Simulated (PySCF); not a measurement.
Ga₂H₈N₂, neutral, multiplicity 1. Atoms are numbered in the order given.

```xyz
12

Ga     0.0000     0.0000     1.4814
Ga     0.0000     0.0000    -1.4814
N      0.0000    -1.3853     0.0000
H     -0.8193    -1.9981     0.0000
H      0.8193    -1.9981     0.0000
H      1.3968     0.0000     2.1963
H     -1.3968     0.0000     2.1963
N      0.0000     1.3853     0.0000
H     -0.8193     1.9981     0.0000
H      0.8193     1.9981     0.0000
H      1.3968     0.0000    -2.1963
H     -1.3968     0.0000    -2.1963
```

The structure is a stationary point at TPSSh-D3(BJ)/def2-SVP. The isomer is the one that the SMILES or the coordinates give; other isomers of the formula were not compared.

Computed with TPSSh-D3(BJ)/def2-SVP (PySCF 2.14.0).

Frequencies are harmonic and unscaled.

```tsv
mode	ν (cm⁻¹)	IR (km/mol)	moving atoms (share of kinetic energy)
1	77	15.3	N 49 %, H 40 %, Ga 12 %
2	213	0.0	Ga 91 %
3	374	0.0	N 58 %, Ga 22 %, H 20 %
4	379	0.0	H 96 %
5	400	23.0	H 98 %
6	451	0.0	H 100 %
7	459	0.0	H 100 %
8	463	98.9	N 61 %, H 20 %, Ga 19 %
9	466	22.1	N 70 %, Ga 16 %, H 14 %
10	541	0.0	N 81 %, H 12 %
11	640	0.0	H 75 %, N 25 %
12	654	0.0	H 93 %
13	697	160.7	H 68 %, N 27 %
14	701	345.3	H 95 %
15	721	221.5	H 96 %
16	740	0.0	H 97 %
17	839	0.0	H 100 %
18	848	0.0	H 78 %, N 22 %
19	856	304.3	H 80 %, N 20 %
20	857	0.0	H 97 %
21	1559	55.5	H 92 %, N 8 %
22	1571	0.0	H 93 %
23	1963	264.6	H 100 %
24	1967	0.0	H 98 %
25	1972	0.0	H 99 %
26	1972	549.0	H 98 %
27	3482	0.0	H 96 %
28	3483	32.5	H 96 %
29	3560	0.0	H 92 %, N 8 %
30	3561	43.9	H 92 %, N 8 %
```
